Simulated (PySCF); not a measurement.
# Fine-structure interval of Bh(98+) by level of theory

Bh(98+) [He] 2s2 2p5 [2p1/2^2 2p3/2^3, M_J = 3/2] → Bh(98+) [He] 2s2 2p5 [2p1/2^1 2p3/2^4, M_J = 1/2], as a difference of total energies. Computed with PySCF 2.14 in an even-tempered Gaussian basis (16 s from 110 bohr⁻², ratio 2.4; 14 p from 140 bohr⁻², ratio 2.4; 5 d from 480 bohr⁻², ratio 2.6; 4 f from 720 bohr⁻², ratio 2.6), with the two-component X2C-1e Hamiltonian. Correlated levels: nothing frozen; the 24 highest virtual spinors dropped. "Screened" scales the spin-orbit matrix elements by Boettger's factors to mimic the two-electron term; Breit and QED terms are absent.

| method | fine-structure interval (cm⁻¹) |
| --- | --- |
| GHF (screened spin-orbit) | 69369000 |
| GMP2 (screened spin-orbit) | 69373000 |
| GHF (bare spin-orbit) | 71200000 |
